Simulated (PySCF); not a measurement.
Calculation: PBE-D3(BJ)/def2-TZVP // r2SCAN-D4/def2-SVP (PySCF). All species are isolated molecules in the gas phase. One relaxed conformer stands for a flexible species; it need not be the lowest. 

Reference species: [W(NH2)6] (neutral, multiplicity 1).

- LUMO: -1.75 eV
- charge on the central atom (Mulliken): 0.83 e

Changed species: [W(NH2)3(CH3)3] (3 of 6 NH2 replaced by CH3; the reference has 0 of 6 NH2 replaced by CH3).

**Question.** Predict the effect on the LUMO and charge on the central atom (Mulliken).

**Answer.** the LUMO falls by 1.01 eV, to -2.76 eV; the charge on the central atom (Mulliken) increases by 0.26 e, to 1.09 e.
